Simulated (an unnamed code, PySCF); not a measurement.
Al2(mu-F)2(Cl)4 (Al₂Cl₄F₂), SMILES [Cl][Al]([Cl])[F].[Cl][Al]([F])[Cl] (of the two monomers; the molecule is their bridged dimer), neutral, multiplicity 1.

Coordinates come from a B3LYP-D3(BJ)/def2-SVP optimisation. The isomer is the one that the SMILES or the coordinates give; other isomers of the formula were not compared.

Vertical ionisation energy (IE) and electron affinity (EA) in eV. Rows of orbital energies are one-electron estimates. Where ΔSCF, EOM or ADC give a negative EA the extra electron is unbound and the value depends on the basis.

| level | IE | EA |
|---|---|---|
| −ε(HOMO), −ε(LUMO), HF/def2-TZVP (PySCF) | 12.96 | -2.24 |
| −ε(HOMO), −ε(LUMO), PBE/def2-TZVP (PySCF) | (withheld) | (withheld) |
| ΔSCF, PBE0/def2-SVPD (unnamed code), final states of multiplicity 2 and 2 | 11.41 | 0.12 |
| ΔSCF, PBE/def2-SVPD (unnamed code), final states of multiplicity 2 and 2 | 10.65 | 0.38 |

Q: Complete the blanks. (The exact figures need the calculation; the answer reports its results.)

A: 
- −ε(HOMO), −ε(LUMO), PBE/def2-TZVP (PySCF), IE: 8.19
- −ε(HOMO), −ε(LUMO), PBE/def2-TZVP (PySCF), EA: 1.97

Q: What vertical singlet–triplet gap does ΔSCF give with PBE0/def2-SVPD (unnamed code) and with PBE/def2-SVPD (unnamed code)? (An estimate is asked for; the answer gives what the named calculation found.)

A: 7.16 and 6.20 eV (triplet above singlet where positive).
